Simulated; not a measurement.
Reactions of AlH₅SSi, SMILES `[AlH2][SiH2]S`.

Gas-phase electronic energies from the program, PBE0-D4/def2-TZVP geometries. CBS: MP2 limit from def2 TZ/QZ plus the TZ coupled-cluster correction, frozen cores. This one scheme is used for every species. One conformer a species, not always the lowest. Close contacts that the SMILES don't draw, and that count in the energies: H···Al 1.99 Å in `[AlH2][SiH2][SiH]1C[SiH2]1`.

Q: Order these by ΔE at CCSD(T)/CBS, lowest first. (Estimate.)
A. `[AlH2][SiH2]S` + `C[NH][AlH2]` → `C[N]([AlH2])[AlH2]` + `[SiH3]S`
B. `[AlH2][SiH2]S` + `OCS` → `OCS[SiH2]S` + `[AlH3]`
C. `[AlH2][SiH2]S` + `CCCN` → `C[CH]([AlH2])CN` + `[SiH3]S`
D. `[AlH2][SiH2]S` + `SBS` → `[AlH2][S]BS` + `[SiH3]S`
E. `[AlH2][SiH2]S` + `C1[SiH2][SiH2]1` → `[AlH2][SiH2][SiH]1C[SiH2]1` + H₂S
F. `[AlH2][SiH2]S` + `C=C[SiH3]` → `C=C[SiH2][SiH2]S` + `[AlH3]`
G. `[AlH2][SiH2]S` + `C[SiH](O)F` → `C[SiH](F)[O][AlH2]` + `[SiH3]S`
H. `[AlH2][SiH2]S` + HCl → `S[SiH2]Cl` + `[AlH3]`

A: G (-163.9 kJ/mol), D (-102.9 kJ/mol), H (-92.6 kJ/mol), A (-82.7 kJ/mol), B (-70.9 kJ/mol), F (+1.0 kJ/mol), E (+13.3 kJ/mol), C (+27.7 kJ/mol).

Largest T1 diagnostic: 0.014, for `[AlH2][SiH2][SiH]1C[SiH2]1`.

Wall times of runs on species here (2 to 15 atoms): PBE0-D4/def2-TZVP relaxation (20 runs), 0.6 to 79 s each; PBE0-D4/def2-TZVP vibrational analysis (15 runs), 1.5 s to 3.5 min each. They ran on 2 to 4 threads of various AMD EPYC, Arm Neoverse and Intel Xeon processors (where recorded). Some hosts were shared, and the program was a development build.
